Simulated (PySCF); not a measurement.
Match the calculated data to a structure.

All candidates are C5H7F3O.

* UV, strongest line: among the 10 lowest singlet transitions: S2 at 7.39 eV (168 nm, f = 0.288) [TDDFT B3LYP/def2-SVPD]
* Polarisability: 68.3 au [B3LYP/def2-SVPD]
* NMR, other nuclei: isotropic shieldings of nuclei other than C and H, by class: 167 (1 O), 271 (1 F), 274 (1 F), 301 (1 F) ppm [GIAO PBE0/pcSseg-1]
* Valence photoelectron: vertical ionisation energy: 10.62 eV [ΔSCF B3LYP/def2-SVPD]
* Rotational structure: rotational constants A, B, C: 2.225, 1.336, 1.023 GHz [PBE0-D3(BJ)/def2-SVP]
* Dipole: 3.13 D [B3LYP/def2-SVPD]
* 1H NMR: chemical shifts (computed TMS as zero) by class: 6.20 (1 H), 6.15 (1 H), 6.08 (1 H), 5.76 (1 H), 1.59 (3 H) ppm [GIAO PBE0/pcSseg-1]
* 13C NMR: chemical shifts (computed TMS as zero) by class: 146.1 (1 C), 129.3 (1 C), 119.5 (1 C), 114.7 (1 C), 28.9 (1 C) ppm [GIAO PBE0/pcSseg-1]
* Couplings: largest of the computed one-bond spin–spin couplings (means over like bonds): 19F–13C -318.7, 19F–13C -311.2, 19F–13C -270.4, 13C–1H +218.8, 13C–1H +170.8, 13C–1H +170.4, 13C–1H +168.2, 13C–1H +137.1 (×3) Hz [B3LYP/pcJ-1, spin–dipole term left out for some pairs]

The electronic properties come from PySCF, for the isolated species, density fitting. Levels stand in brackets. Isolated species at its PBE0-D3(BJ)/def2-SVP geometry (one conformer only). NMR classes are plain means over equivalent atoms (diastereotopic ones count apart unless rotation or inversion swaps them), as if these changed places fast.

Problem. Which candidate is it?
A. `C[C@@H]1[C@H](F)[C@@H]1OC(F)F`
B. `C=C[C@](C)(F)OC(F)F`
C. `CC[C@H](C=O)C(F)(F)F`
D. `CC[C@@H](O)C(F)=C(F)F`

Solution. B. It is `C=C[C@](C)(F)OC(F)F`. Numbering: `[CH2:1]=[CH:2][C@:3]([CH3:4])([F:5])[O:6][CH:7]([F:8])[F:9]`. Its formula, C5H7F3O, gives 1 degree of unsaturation: 0 rings and 1 π bond in the structure found. 5 carbons fall into 5 classes; from least to most shielded: alkene CH carbon [C2] (146.1 ppm), terminal =CH2 carbon [C1] (129.3 ppm), CHF2 carbon [C7] (119.5 ppm), sp3 C–F carbon [C3] (114.7 ppm), methyl carbon [C4] (28.9 ppm). Hydrogen classes from least to most shielded: 1 H on a CHF2 carbon, C7 (6.20 ppm), 1 H on an alkene CH carbon, C2 (6.15 ppm), 1 H on a terminal =CH2 carbon, C1 (6.08 ppm), 1 H on a terminal =CH2 carbon, C1 (5.76 ppm), 3 H on a methyl carbon, C4 (1.59 ppm, a mean of values up to 0.5 ppm apart in this geometry). The other shieldings belong to: 167 ppm, ether oxygen [O6]; 271 ppm, fluorine of a CF2 group [F8]; 274 ppm, fluorine of a CF2 group [F9]; 301 ppm, alkyl fluorine [F5]. The couplings run between: -318.7 Hz, fluorine of a CF2 group [F9] and CHF2 carbon [C7]; -311.2 Hz, fluorine of a CF2 group [F8] and CHF2 carbon [C7]; -270.4 Hz, alkyl fluorine [F5] and sp3 C–F carbon [C3]; +218.8 Hz, CHF2 carbon [C7] and its hydrogen; +170.8 Hz, terminal =CH2 carbon [C1] and its hydrogen; +170.4 Hz, terminal =CH2 carbon [C1] and its hydrogen; +168.2 Hz, alkene CH carbon [C2] and its hydrogen; +137.1 Hz, methyl carbon [C4] and its hydrogen (with 2 like pairs). The first electron is taken from the HOMO, whose largest Löwdin shares are 0.38 on the terminal =CH2 carbon, 0.38 on the alkene CH carbon, 0.04 on the methyl carbon and 0.04 on the sp3 C–F carbon. The optimised geometry has point group C1 and is an asymmetric top.

The others, at the same levels:
- `CC[C@@H](O)C(F)=C(F)F` fails: its computed 13C shifts are 162.8 (1 C), 140.6 (1 C), 72.9 (1 C), 34.7 (1 C), 11.0 (1 C) ppm, 1H shifts are 3.88 (1 H), 1.89 (1 H), 1.09 (1 H), 1.00 (3 H), 0.79 (1 H) ppm and vertical ionisation energy is 9.68 eV (against 10.62 eV).
- `C[C@@H]1[C@H](F)[C@@H]1OC(F)F` fails: its computed 13C shifts are 122.7 (1 C), 70.4 (1 C), 50.2 (1 C), 16.2 (1 C), 5.8 (1 C) ppm, 1H shifts are 5.86 (1 H), 4.20 (1 H), 3.08 (1 H), 1.28 (3 H), 0.61 (1 H) ppm and vertical ionisation energy is 10.17 eV (against 10.62 eV).
- `CC[C@H](C=O)C(F)(F)F` fails: its computed 13C shifts are 201.2 (1 C), 130.8 (1 C), 60.7 (1 C), 17.7 (1 C), 13.8 (1 C) ppm, 1H shifts are 9.95 (1 H), 2.29 (1 H), 1.86 (1 H), 1.41 (1 H), 1.07 (3 H) ppm and vertical ionisation energy is 10.34 eV (against 10.62 eV).

Each candidate is one conformer, not necessarily the lowest. Dipoles, sizes and rotational constants follow the conformer. The torsions of the flexible species, by atom-mapped SMILES:
- `[CH2:1]=[CH:2][C@:3]([CH3:4])([F:5])[O:6][CH:7]([F:8])[F:9]`: C1–C2–C3–C4 -100°, C2–C3–O6–C7 65°, C3–O6–C7–F8 -123°
- `[CH3:1][CH2:2][C@@H:3]([OH:4])[C:5]([F:6])=[C:7]([F:8])[F:9]`: C1–C2–C3–O4 177°, C2–C3–C5–F6 92°, H–O4–C3–C2 58°
- `[CH3:1][C@@H:2]1[C@H:3]([F:4])[C@@H:5]1[O:6][CH:7]([F:8])[F:9]`: C3–C5–O6–C7 -154°, C5–O6–C7–F8 -71°
- `[CH3:1][CH2:2][C@H:3]([CH:4]=[O:5])[C:6]([F:7])([F:8])[F:9]`: C1–C2–C3–C4 -72°, C2–C3–C4–O5 3°, C2–C3–C6–F7 -59°

One-bond C–F couplings are unscaled; at this level they come out some 30 % too large in size.

Wall-clock times with 16 atoms in the input: PBE0/pcSseg-1 NMR shielding (4 runs), 24 to 53 s each; B3LYP/pcJ-1 indirect spin-spin coupling, 3.1 min; TDDFT B3LYP/def2-SVPD (4 runs), 2.3 to 7.4 min each; PBE0-D3(BJ)/def2-SVP geometry optimisation, 3.5 min. They ran on one thread of various Arm Neoverse processors. This isn't a like-for-like benchmark. The hosts were shared, so the times are rough.
